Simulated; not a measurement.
Reaction (cleavage of the Si–B bond): `[SiH3]B1B[SiH2]1` + `CCN` → `CCN[SiH3]` + `B1B[SiH2]1`

Isolated molecules relaxed with PBE0-D4/def2-TZVP; ΔE leaves out vibrations. CCSD(T)/CBS is the MP2 limit (def2-TZVPP, def2-QZVPP) plus CCSD(T) − MP2 in def2-TZVPP, frozen cores. Functionals use def2-TZVPP. B3LYP here is the variant with VWN-RPA as its local correlation; programs differ in this. HSE06 is defined as in plane-wave codes. Each species was taken in one conformer, which may not be the lowest.

| level | ΔE (kcal/mol) | difference from CCSD(T)/CBS |
| --- | --- | --- |
| LDA (SPW92) | -4.8 | 0.9 |
| PBE-D4 | -3.2 | 2.5 |
| revPBE-D4 | -3.5 | 2.2 |
| r2SCAN-D4 | -5.0 | 0.7 |
| PBE0-D4 | -3.9 | 1.8 |
| B3LYP-D4 | -6.3 | -0.6 |
| r2SCANh-D4 | -5.2 | 0.5 |
| r2SCAN0-D4 | -5.4 | 0.3 |
| HSE06-D4 | -3.8 | 1.9 |
| BHLYP-D4 | -7.0 | -1.3 |
| CAM-B3LYP-D4 | -7.6 | -1.9 |
| ωB97X-V | -6.0 | -0.3 |
| ωB97M-V | -6.9 | -1.2 |
| B2PLYP | -6.3 | -0.6 |
| PBE-QIDH | -4.9 | 0.8 |
| PBE | -3.2 | 2.5 |
| revPBE | -2.7 | 3.0 |
| BLYP | -5.9 | -0.2 |
| r2SCAN | -5.0 | 0.7 |
| PBE0 | -3.9 | 1.8 |
| B3LYP | -6.4 | -0.7 |
| r2SCAN0 | -5.4 | 0.3 |
| HSE06 | -3.9 | 1.8 |
| BHLYP | -7.5 | -1.8 |
| CAM-B3LYP | -7.7 | -2.0 |
| LC-ωPBE | -5.4 | 0.3 |
| RPA@PBE/def2-TZVPP | -5.0 | 0.7 |
| MP2/def2-SVP | -3.7 | 2.0 |
| CCSD/def2-SVP | -3.8 | 1.9 |
| CCSD(T)/def2-SVP | -3.1 | 2.6 |
| HF/def2-TZVPP | -8.3 | -2.6 |
| SCS-MP2/def2-TZVPP | -6.4 | -0.7 |
| CCSD/def2-TZVPP | -5.9 | -0.2 |
| CCSD(T)/def2-TZVPP | -5.2 | 0.5 |
| HF/def2-QZVPP | -8.7 | -3.0 |
| MP2/def2-QZVPP | -6.1 | -0.4 |
| SCS-MP2/def2-QZVPP | -6.8 | -1.1 |
| HF/CBS(def2) | -8.7 | -3.0 |
| MP2/CBS(def2) | -6.2 | -0.5 |
| CCSD/CBS(def2) | -6.4 | -0.7 |
| CCSD(T)/CBS | -5.7 | 0 |

Largest T1 diagnostic among the species: 0.015.

From PBE to PBE0 (25 % exact exchange), in def2-TZVPP and without D4, ΔE moves by −0.7 kcal/mol. At CCSD(T), def2-SVP lies +2.6 kcal/mol from the extrapolated value and def2-TZVPP +0.5 kcal/mol. In def2-TZVPP, CCSD(T) changes the Hartree–Fock value by +3.1 kcal/mol (the triples alone add +0.7 kcal/mol) and MP2 changes it by +2.6 kcal/mol.

CCSD(T)/CBS has its own doubt, a few kJ/mol and more with outer-core shells, so smaller differences from it don't rank the levels.

Wall times of runs on species here (7 to 13 atoms): CCSD(T)/def2-SVP single point (4 runs), 0.6 to 14 s each; PBE0-D4/def2-TZVPP single point (4 runs), 1.2 to 10 s each; B3LYP-D4/def2-TZVPP single point (4 runs), 1.6 to 15 s each; r2SCAN-D4/def2-TZVPP single point (4 runs), 2 to 14 s each; MP2/def2-QZVPP single point (4 runs), 7 to 50 s each; PBE0-D4/def2-TZVP vibrational analysis (4 runs), 36 s to 5 min each. They ran on 2 to 4 threads of various AMD EPYC and Arm Neoverse processors (where recorded). Some hosts were shared, so the times are rough. The program was a development build.
